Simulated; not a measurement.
Reactions of C₉H₁₂O, SMILES `CC(C)c1cccc(O)c1`.

Program: an electronic-structure code. Geometries: PBE0-D4/def2-TZVP. ΔE: electronic, gas phase. CCSD(T)/CBS is the MP2 limit (def2-TZVPP, def2-QZVPP) plus CCSD(T) − MP2 in def2-TZVPP, frozen cores. This one scheme is used for every species, atoms too. No spin–orbit coupling; open shells (•) take unrestricted orbitals. Spin–orbit coupling would lower the free atoms: a little for C, O. def2 core potentials past Kr. Bonds to Sn are less sure, by a few kJ/mol each and by 10 to 20 or more in all where they break to atoms, as the def2 sets lack core-valence functions. One conformer a species, not always the lowest.

```tsv
reaction	CCSD/CBS(def2) (eV)	MP2/CBS(def2) (eV)	HF/CBS(def2) (eV)
`CC(C)c1cccc(O)c1` + `[NH2][Al]([F])[F]` → `CC(C)[NH][Al]([F])[F]` + `Oc1ccccc1`	0.40	0.50	0.31
`CC(C)c1cccc(O)c1` + `[OH][Sn][OH]` → `CC(C)[O][Sn][OH]` + `Oc1ccccc1`	0.53	0.64	0.37
`CC(C)c1cccc(O)c1` → 9 C• + 12 H• + O•	100.35	104.47	75.76
`CC(C)c1cccc(O)c1` + H₂ → `Oc1ccccc1` + `CCC`	-0.54	-0.36	-0.86
`CC(C)c1cccc(O)c1` + NH₃ → `Nc1cccc(O)c1` + `CCC`	0.20	0.31	-0.03
```

(1) Give the CCSD(T)/CBS values in the same order. (Estimate.)

Largest T1 diagnostic: 0.018, for `[OH][Sn][OH]`.

## Answers

(1) Computed: 0.42, 0.54, 102.07, -0.46, 0.24 eV.

Wall-clock times of runs on species here: PBE0-D4/def2-TZVP vibrational analysis (7 runs), 0.15 s to 3.2 min each. They ran on 2 to 4 threads of AMD EPYC 7R13 or Arm Neoverse V1 (where recorded), plus one NVIDIA H100 GPU for 2 of the runs. Some shared hosts and GPUs; development build.
